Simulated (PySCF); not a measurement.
From one molecule to another.

First species: Mo(NHMe2)(CO)5, C7H7MoNO5 (singlet state).
Structure used (PBE0-D3(BJ)/def2-SVP), in Å, numbered top down from 1:
```xyz
21
C7H7MoNO5 angstrom
Mo     0.1349    0.1598   -1.1114
N      0.1293    0.1365    1.2310
C      0.6180   -1.1062    1.8279
C     -1.1341    0.5584    1.8373
H      0.8182    0.8615    1.4302
H      1.6016   -1.3593    1.4110
H     -0.0755   -1.9237    1.5865
H      0.6994   -1.0312    2.9276
H     -1.0567    0.6383    2.9369
H     -1.4387    1.5299    1.4267
H     -1.9162   -0.1751    1.5968
C      0.1916    0.2304   -3.0850
O      0.2277    0.2737   -4.2349
C      2.1753    0.1820   -1.1060
O      3.3208    0.1884   -1.1574
C     -1.9021    0.1151   -1.2353
O     -3.0408    0.0868   -1.3625
C      0.0878    2.1993   -1.0910
O      0.0547    3.3448   -1.1322
C      0.1558   -1.8775   -1.2462
O      0.1621   -3.0158   -1.3797
```

Second species: C5H10GeO.
Cartesian coordinates in Å at the PBE0-D3(BJ)/def2-SVP level; atoms count from 1:
```xyz
17
C5H10GeO angstrom
C     -1.543    1.784    0.166
C     -1.658    0.458    0.247
C     -1.068   -0.526   -0.725
C     -0.381   -1.689   -0.069
C      0.943   -1.850    0.045
O      1.898   -1.008   -0.403
Ge     2.164    0.665    0.205
H     -2.008    2.444    0.904
H     -0.984    2.261   -0.645
H     -2.227    0.023    1.079
H     -0.378   -0.009   -1.411
H     -1.886   -0.920   -1.356
H     -1.006   -2.484    0.348
H      1.348   -2.764    0.501
H      1.551    1.654   -0.798
H      3.693    0.813    0.248
H      1.517    0.768    1.593
```

Levels: CAM-B3LYP/def2-SVPD for dipole moment, HOMO energy, LUMO energy, HOMO–LUMO gap and static isotropic polarisability; TDDFT CAM-B3LYP/def2-SVPD for lowest singlet excitation; TDA CAM-B3LYP/def2-SVPD for lowest triplet excitation (Tamm–Dancoff); PBE0-D3(BJ)/def2-SVP for rotational constant A and rotational constant C. Geometries: PBE0-D3(BJ)/def2-SVP. All species are isolated and taken at one optimised geometry (atoms past krypton carry core potentials, spin–orbit coupling is left out). Electronic properties by PySCF.

Dipoles, sizes and rotational constants follow the conformer. The torsions of the flexible species, by atom-mapped SMILES:
- `[CH2:1]=[CH:2][CH2:3]/[CH:4]=[CH:5]\[O:6][GeH3:7]`: C1–C2–C3–C4 135°, C2–C3–C4–C5 -104°, C4–C5–O6–Ge7 65°

```csv
property,column X,column Y
dipole moment,1.18 D,6.37 D
HOMO energy,-7.95 eV,-7.40 eV
LUMO energy,0.62 eV,-0.92 eV
HOMO–LUMO gap,8.57 eV,6.48 eV
lowest singlet excitation,5.78 eV,3.20 eV
lowest triplet excitation (Tamm–Dancoff),4.17 eV,2.75 eV
static isotropic polarisability,94.5 au,158.4 au
rotational constant A,2.323 GHz,0.562 GHz
rotational constant C,0.848 GHz,0.487 GHz
```

Question: Which column belongs to which species?

Answer: Column X is the second species and column Y the first. The first has 21 atoms and 138 electrons, the second 17 and 80.

Question: How does each property change from the first species to the second?

Answer: dipole moment -5.19 D; HOMO energy -0.55 eV; LUMO energy +1.54 eV; HOMO–LUMO gap +2.09 eV; lowest singlet excitation +2.58 eV; lowest triplet excitation (Tamm–Dancoff) +1.42 eV; static isotropic polarisability -63.9 au; rotational constant A +1.761 GHz; rotational constant C +0.361 GHz.

On the first: The dipole equals about 21.2 × 10⁻³⁰ C·m (1 D = 3.33564 × 10⁻³⁰ C·m). The vertical singlet–triplet gap S1 − T1 is 0.45 eV (TDDFT singlet less Tamm–Dancoff triplet). Atoms past krypton carry effective core potentials; spin–orbit coupling is left out.

On the second: The principal polarisabilities are 75.6, 102.3 and 105.5 au; their mean is the isotropic value. The polarisability is 14.00 Å³ as a volume (1 au = 0.148185 Å³), or 1.18 au for each of the 80 electrons. Relativistic effects, spin–orbit coupling among them, are left out although an element past zinc is present.

Wall-clock times with 17 to 21 atoms in the input: TDDFT CAM-B3LYP/def2-SVPD (2 runs), 1.9 to 3.6 min each; PBE0-D3(BJ)/def2-SVP geometry optimisation (2 runs), 3.2 to 3.6 min each. They ran on 1 to 2 threads of Arm Neoverse V1 or Intel Xeon 6975P-C. This isn't a like-for-like benchmark. The hosts were shared with other jobs, which can slow a run.
